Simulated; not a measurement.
Starting geometry of a relaxation: Cl3H5Si3, drawn as Cl[SiH2][SiH2][SiH](Cl)Cl.

```xyz
11

Si     1.8353     0.2682    -0.0817
Cl    -1.6087     1.4734     1.9412
Cl    -3.5771    -0.5744     0.0354
Si    -1.7847     0.5054     0.0933
Si    -0.0674    -0.8944    -0.1724
Cl     3.4570    -1.0341    -0.3184
H      1.8449     1.2705    -1.1573
H      1.9296     0.9435     1.2210
H     -1.7726     1.5024    -0.9872
H     -0.1747    -1.5639    -1.4768
H     -0.0816    -1.8967     0.9030
```
Charge 0, spin multiplicity 1.

Task: Where does a relaxation with PBE0/def2-TZVP, restricted as run take it?

Result: After 14 energy evaluations the energy has fallen by 22.18 kJ/mol and the intended bonds are there. The end point (C1): minimum.

Final geometry:
Bond lengths (Å): Si1–Si5 2.343, Si1–Cl6 2.062, Si1–H7 1.484, Si1–H8 1.483, Cl2–Si4 2.055, Cl3–Si4 2.051, Si4–Si5 2.339, Si4–H9 1.481, Si5–H10 1.488, Si5–H11 1.487; angles (°): Si5–Si1–Cl6 109.3, Si5–Si1–H7 110.9, Si5–Si1–H8 111.1, Cl6–Si1–H7 107.9, Cl6–Si1–H8 108.1, H7–Si1–H8 109.4, Cl2–Si4–Cl3 109.3, Cl2–Si4–Si5 108.6, Cl2–Si4–H9 107.0, Cl3–Si4–Si5 110.5, Cl3–Si4–H9 107.2, Si5–Si4–H9 114.1, Si1–Si5–Si4 109.7, Si1–Si5–H10 110.0, Si1–Si5–H11 110.3, Si4–Si5–H10 108.6, Si4–Si5–H11 108.4, H10–Si5–H11 109.8.

Another start of this set ends 10.92 kJ/mol lower at this level ([SiH3][SiH2][Si](Cl)(Cl)Cl; Cs). Bonds are judged by distance (1.2 times the sum of covalent radii, 1.32 for bridging hydrogen, 1.5 where pieces are held stiffly; atoms across a flat four-ring of two O, N, S or halogen bridges, and doubly bridged s-block atoms, are not joined).
